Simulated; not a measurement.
The numbers below are computed, except where a source is named.
Question: Coulomb parameter of the 3d shell of the chromium ion Cr3+ in the model configuration [Ar] 3d1.5 4s1.5, as a second difference U = [E(n + 0.25) + E(n - 0.25) - 2 E(n)] / (0.25)^2 with all orbitals relaxed. "Bare": the charge of the atom changes with n. "Screened": the 4s shell takes up the change at fixed total charge, which measures U(3d,3d) + U(4s,4s) - 2 U(3d,4s). Code: a radial shooting solver on a logarithmic mesh with Libxc functionals. Model: scalar-relativistic Kohn-Sham, PBE, spin-unpolarised, spherical densities, finite nucleus; Fermi nuclear charge, rms radius 3.6452 fm. Estimate both.

Answer: U(bare) = 19.327 eV, U(screened by 4s) = 4.954 eV, against the Slater integral F0(3d,3d) = 24.573 eV with frozen orbitals.

Run times: 5 timed runs behind this took 0.07 s of wall time each, on one thread (processor not recorded).
